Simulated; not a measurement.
Program: an electronic-structure code. Geometries: PBE0-D4/def2-TZVP. ΔE: electronic, gas phase. CBS: MP2 limit from def2 TZ/QZ plus the TZ coupled-cluster correction, frozen cores. This one scheme is used for every species. DFT in def2-TZVPP. B3LYP here is the variant with VWN-RPA as its local correlation; programs differ in this. Scalar relativity is left out up to krypton. Each species was taken in one conformer, which may not be the lowest.

Consider the ligand exchange at a Zn–C bond: `[SiH3]C1N=[C]1[ZnH]` + `N=CO` → `O/C=[N]/[ZnH]` + `[SiH3]C1C=N1`.

```
             level  ΔE (kJ/mol)  difference from CCSD(T)/CBS
            PBE-D4         -1.2                          0.0
           PBE0-D4          2.1                          3.3
          B3LYP-D4         -2.0                         -0.8
            B2PLYP         -4.6                         -3.4
    MP2/def2-TZVPP         -2.7                         -1.5
SCS-MP2/def2-TZVPP         -2.0                         -0.8
   CCSD/def2-TZVPP          1.7                          2.9
     HF/def2-QZVPP          0.6                          1.8
    MP2/def2-QZVPP         -4.6                         -3.4
     MP2/CBS(def2)         -5.2                         -4.0
       CCSD(T)/CBS         -1.2                            0
```

Largest T1 diagnostic among the species: 0.017.

From PBE to PBE0 (25 % exact exchange), in def2-TZVPP and without D4, ΔE moves by +3.3 kJ/mol.

Wall times of runs on species here (6 to 10 atoms): PBE-D4/def2-TZVPP single point (4 runs), 0.9 to 4.3 s each; B3LYP-D4/def2-TZVPP single point (4 runs), 1.1 to 9.5 s each; CCSD(T)/def2-TZVPP single point (2 runs), 8 to 51 s each; CCSD(T)/def2-QZVPP single point, 9.2 min. They ran on 2 threads of various AMD EPYC, Arm Neoverse and Intel Xeon processors. The hosts were shared, and the program was a development build.
